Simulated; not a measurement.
**Molecular dynamics of Cl$_{2}$FGaH$_{2}$**

The input (input.yaml):

```yaml
crystal:
  periodic: [false, false, false]
  atoms:
    - { symbol: Ga, position_ang: [0.046403, -0.324289, -0.141719] }
    - { symbol: Cl, position_ang: [0.173363, 0.007975, 2.345361] }
    - { symbol: Cl, position_ang: [1.898967, 0.362384, -0.937943] }
    - { symbol: H, position_ang: [-1.375195, 0.009443, -0.615622] }
    - { symbol: F, position_ang: [0.277267, -1.999846, 0.610425] }
    - { symbol: H, position_ang: [0.294095, -1.287967, 1.824197] }
basis:
  gaussian: { orbitals: def2-SVP }
hamiltonian:
  xc: r2scanh
  dispersion: d4
md:
  timestep: 0.5
  n_steps: 200
  ensemble: nve
  temperature: 300.0
  initial_velocities: maxwell_boltzmann
  seed: 6907
```

Run as:

```bash
$ dft run input.yaml --threads 4 --pin off --max-ram 5120MiB --backend cpu --events-out ev --progress --plain --runs-dir out
```

It starts at the highest image of a converged band, a first-order saddle point between two minima.

Output, in part (step lines, the closing report, with atoms numbered from 0):

```
md step     0: t =     0.00 fs  T =   300.0 K  F+E_penalty+E_count = -80155.71963342 eV  E_kin = 0.155112 eV  conserved = -80155.56452143 eV  (25 SCF iters)
md step     1: t =     0.50 fs  T =   298.4 K  F+E_penalty+E_count = -80155.71879791 eV  E_kin = 0.154282 eV  conserved = -80155.56451626 eV  (30 SCF iters)
md step     2: t =     1.00 fs  T =   294.0 K  F+E_penalty+E_count = -80155.71654064 eV  E_kin = 0.152035 eV  conserved = -80155.56450569 eV  (30 SCF iters)
md step     3: t =     1.50 fs  T =   287.3 K  F+E_penalty+E_count = -80155.71302710 eV  E_kin = 0.148537 eV  conserved = -80155.56449035 eV  (30 SCF iters)
md step     4: t =     2.00 fs  T =   278.6 K  F+E_penalty+E_count = -80155.70849461 eV  E_kin = 0.144022 eV  conserved = -80155.56447258 eV  (30 SCF iters)
md step     5: t =     2.50 fs  T =   268.4 K  F+E_penalty+E_count = -80155.70322003 eV  E_kin = 0.138765 eV  conserved = -80155.56445462 eV  (30 SCF iters)
md step     6: t =     3.00 fs  T =   257.3 K  F+E_penalty+E_count = -80155.69748271 eV  E_kin = 0.133044 eV  conserved = -80155.56443899 eV  (23 SCF iters)
md step     7: t =     3.50 fs  T =   245.8 K  F+E_penalty+E_count = -80155.69152590 eV  E_kin = 0.127098 eV  conserved = -80155.56442771 eV  (23 SCF iters)
[... lines left out ...]
Total energy: -80155.82080093 eV, -2945.6720828674 hartree
Atom 0 at     0.068640    -0.114280     0.025491 Å, force    -0.688232    -0.613339    -0.957721 eV/Å
Atom 1 at     0.044297     0.091351     2.092400 Å, force     0.108135     0.059846     1.486978 eV/Å
Atom 2 at     1.838804     0.255683    -0.996851 Å, force     1.052906     0.225491    -0.408584 eV/Å
Atom 3 at    -1.215923    -0.300221    -0.759772 Å, force    -0.390179    -0.086137    -0.135630 eV/Å
Atom 4 at     0.528155    -2.652459     0.604882 Å, force    -0.094083     0.121452    -1.153180 eV/Å
Atom 5 at     0.522950    -2.384039     1.474961 Å, force     0.011453     0.292687     1.168137 eV/Å
Dipole moment:    -0.214583    -0.129484     0.210625 e Å
```

The steps, from the saved trajectory:

```tsv
time (fs)	T (K)	potential energy less start (eV)	conserved less start (meV/atom)
0	300	0.000	0.00
3	257	0.022	0.01
6	188	0.058	0.01
9	110	0.099	0.02
12	57	0.126	0.03
15	75	0.116	0.02
18	115	0.096	0.02
21	171	0.067	0.01
24	208	0.047	0.01
27	195	0.054	0.02
30	198	0.053	0.02
33	220	0.041	0.02
36	259	0.021	0.02
39	316	-0.008	0.01
42	332	-0.016	0.01
45	342	-0.022	0.02
48	374	-0.038	0.01
51	405	-0.054	0.02
54	483	-0.094	0.02
57	610	-0.160	0.00
60	693	-0.203	0.03
63	809	-0.263	-0.02
66	845	-0.282	0.02
69	890	-0.305	0.01
72	932	-0.327	-0.02
75	904	-0.312	0.04
78	898	-0.309	0.00
81	858	-0.289	-0.03
84	767	-0.241	0.03
87	699	-0.206	0.02
90	633	-0.172	-0.03
93	564	-0.136	0.01
96	516	-0.111	0.04
99	513	-0.110	-0.02
```

All steps were run. The conserved energy stayed within 0.054 meV per atom of its start (net change 0.042 meV per atom), so the integration is sound. The kinetic energy rose, since the run started high on the potential surface and went downhill. It ends in pieces (Cl2GaH + FH), so much of that is their flight and rotation, not heat. A run of 0.1 ps of so small a system gives no equilibrium averages. The orbitals stay closed-shell, which can raise the energy where a bond breaks towards radicals; this wasn't checked here.

Between its relaxed ends the band would form Cl2–H6 and break F5–H6. These pairs go: Cl2–H6 1.40 → 2.60 Å, F5–H6 1.41 → 0.91 Å. In the last frame they stand as before the step (other bonds may differ from the relaxed reactants and products). Also parted: Ga1–F5 1.85 → 2.64 Å. It ends as Cl2GaH + FH. Pairs count as bonded within 1.25 times the sum of covalent radii (0.12 Å more for H–H).

Last frame:

```xyz
6
Properties=species:S:1:pos:R:3
Ga 0.069 -0.114 0.025
Cl 0.044 0.091 2.092
Cl 1.839 0.256 -0.997
H -1.216 -0.300 -0.760
F 0.528 -2.652 0.605
H 0.523 -2.384 1.475
```

Run time: 6.4 min on 4 threads of Arm Neoverse V1 (shared host), peak memory 0.23 GiB.
